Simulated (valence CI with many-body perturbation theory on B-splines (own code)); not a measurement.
**Mt⁷⁸⁺: key properties**

Computed by relativistic CI+MBPT: three valence electrons over a frozen Dirac-Fock core [Ar] 3d10, radial functions for each j: 11 s, 11 p, 10 d, 8 f, 5 g, 2 h, with the one-electron correlation potential Σ1, the two-electron term Σ2, the three-electron term Σ3, Breit, model QED; selected CI, second order for the rest, scaled by the run's own slope (own B-spline code, finite nucleus).

No measured spectrum was set against this ion. As an estimate, large intervals hold to a few tenths of a per cent, small ones and those within an open d or f shell to about a per cent.

Levels are named by their leading jj configuration (3d3/2^4 stands for four electrons in 3d with j = 3/2), which in mixed levels can hold well under half, so a name can repeat and another be missing.

Rates and lifetimes use the calculated energies. Strong lines usually hold to 10 to 20 %, long lifetimes can be off by a factor of two.

Question: What is the ground level?

Answer: (4s^2 4p1/2) J=1/2, composition 100 % 4s2.4p 2P°, g = 0.645.

Question: What is the ionisation energy?

Answer: 7149.6 eV; NIST lists 7150 ± 120 eV (theoretical).

Question: How well does LS coupling describe the low levels?

Answer: Among the lowest 20 levels the leading LS term, summed over configurations, holds 64 % on average. For single configurations the figures are 63 % in LS and 98 % in jj coupling. Terms mix most in the J = 3/2 level at 1321.1 eV, where the leading one holds 33 %.

Question: Name the longest-lived excited levels whose lifetime is computed, and their main decay.

Answer: (4s 4p3/2 4d5/2) J=9/2 at 2246.8 eV lives 249 ps, mostly by M1 to (4s 4p1/2 4d5/2) J=7/2; (4s^2 4p3/2) J=3/2 at 820.8 eV lives 141 ps, mostly by E1 to (4s 4p1/2^2) J=1/2.

Question: Among levels below 3057.8 eV, which E1 lines absorb most strongly from the ground level?

Answer: to (4s^2 4d3/2) J=3/2 at 1.110 nm, f = 1.23; to (4s 4p1/2 4p3/2) J=3/2 at 1.201 nm, f = 0.644; to (4s 4p1/2 4p3/2) J=1/2 at 1.198 nm, f = 0.557.

Cost: the run behind this took 2.1 min of wall time on one thread of Intel Xeon Platinum 8259CL (Skylake/Cascade Lake). The host was shared with other jobs, which can slow a run.
